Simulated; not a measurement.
System: C5H12O (charge 0, singlet). SMILES: CCC(O)CC

Atoms: C1, C2, C3, C4, C5, O6, H7, H8, H9, H10, H11, H12, H13, H14, H15, H16, H17, H18. Bonds: C1-C2, C1-H7, C1-H8, C1-H9, C2-C3, C2-H10, C2-H11, C3-C4, C3-O6, C3-H12, C4-C5, C4-H13, C4-H14, C5-H15, C5-H16, C5-H17, O6-H18.

Optimised bond lengths (Å) and angles (degrees) at several levels: B3LYP-D3(BJ)/def2-TZVP with the program; PBE0/def2-TZVP with the program; wB97X-V/def2-TZVP with the program.

| coordinate | B3LYP-D3(BJ)/def2-TZVP | PBE0/def2-TZVP | wB97X-V/def2-TZVP |
|---|---|---|---|
| C1-C2 | 1.525 | [?] | 1.526 |
| C1-H7 | 1.093 | [?] | 1.095 |
| C1-H8 | 1.090 | [?] | 1.093 |
| C1-H9 | 1.091 | [?] | 1.094 |
| C2-C3 | 1.527 | [?] | 1.527 |
| C2-H10 | 1.094 | [?] | 1.097 |
| C2-H11 | 1.097 | [?] | 1.100 |
| C3-O6 | 1.432 | [?] | 1.428 |
| C2-C1-H7 | 110.8 | [?] | 110.8 |
| C2-C1-H8 | 110.9 | 110.9 | 110.8 |

### Question
What belongs in the gaps?

### Answer

- C1-C2, PBE0/def2-TZVP: 1.518
- C1-H7, PBE0/def2-TZVP: 1.094
- C1-H8, PBE0/def2-TZVP: 1.091
- C1-H9, PBE0/def2-TZVP: 1.092
- C2-C3, PBE0/def2-TZVP: 1.522
- C2-H10, PBE0/def2-TZVP: 1.095
- C2-H11, PBE0/def2-TZVP: 1.099
- C3-O6, PBE0/def2-TZVP: 1.420
- C2-C1-H7, PBE0/def2-TZVP: 110.9
